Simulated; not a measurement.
Reactions of CH$_{5}$FSSn (`[CH3][SnH]([F])[SH]`).

Gas-phase electronic energies from the program, PBE0-D4/def2-TZVP geometries. CCSD(T)/CBS is the MP2 limit (def2-TZVPP, def2-QZVPP) plus CCSD(T) − MP2 in def2-TZVPP, frozen cores. This one scheme is used for every species, atoms too. DFT in def2-TZVPP. B3LYP here is the variant with VWN-RPA as its local correlation; programs differ in this. Open shells (•) are unrestricted, without spin–orbit coupling. Spin–orbit coupling would lower the free atoms: a little for Cl, F. Elements past krypton have def2 core potentials. Bonds to Sn are less sure, by a few kJ/mol each and by 10 to 20 or more in all where they break to atoms, as the def2 sets lack core-valence functions. Each species was taken in one conformer, which may not be the lowest.

```json
{"reaction": "`[CH3][SnH]([F])[SH]` → H–F + `[CH3][Sn][SH]`", "B3LYP-D4 (eV)": "0.71", "MP2/CBS(def2) (eV)": "0.83"}
{"reaction": "`[CH3][SnH]([F])[SH]` + HCl → `[F][SnH]([SH])[Cl]` + CH₄", "B3LYP-D4 (eV)": "-1.10", "MP2/CBS(def2) (eV)": "-1.03"}
{"reaction": "`[CH3][SnH]([F])[SH]` → F• + `[CH3][SnH][SH]`•", "B3LYP-D4 (eV)": "5.02", "MP2/CBS(def2) (eV)": "5.68"}
{"reaction": "`[CH3][SnH]([F])[SH]` + Cl• → `[CH3][Sn]([F])[SH]`• + HCl", "B3LYP-D4 (eV)": "-1.43", "MP2/CBS(def2) (eV)": "-1.40"}
{"reaction": "`[CH3][SnH]([F])[SH]` → CH₄ + `[F][Sn][SH]`", "B3LYP-D4 (eV)": "-0.80", "MP2/CBS(def2) (eV)": "-0.52"}
```

Give the CCSD(T)/CBS values in the same order. (Estimate.)

Computed: 0.88, -1.02, 5.35, -1.29, -0.48 eV.

Largest T1 diagnostic: 0.016, for `[F][Sn][SH]`.

Wall-clock times of runs on species here (2 to 9 atoms): PBE0-D4/def2-TZVPP single point (9 runs), 0.15 to 4.9 s each; CCSD(T)/def2-QZVPP single point (4 runs), 0.75 to 39 s each; MP2/def2-QZVPP single point (5 runs), 9.5 to 27 s each; PBE0-D4/def2-TZVP vibrational analysis (9 runs), 1.2 s to 2.5 min each. They ran on 2 to 4 threads of various AMD EPYC and Arm Neoverse processors (where recorded). Some hosts were shared with other jobs. The program was a development build.
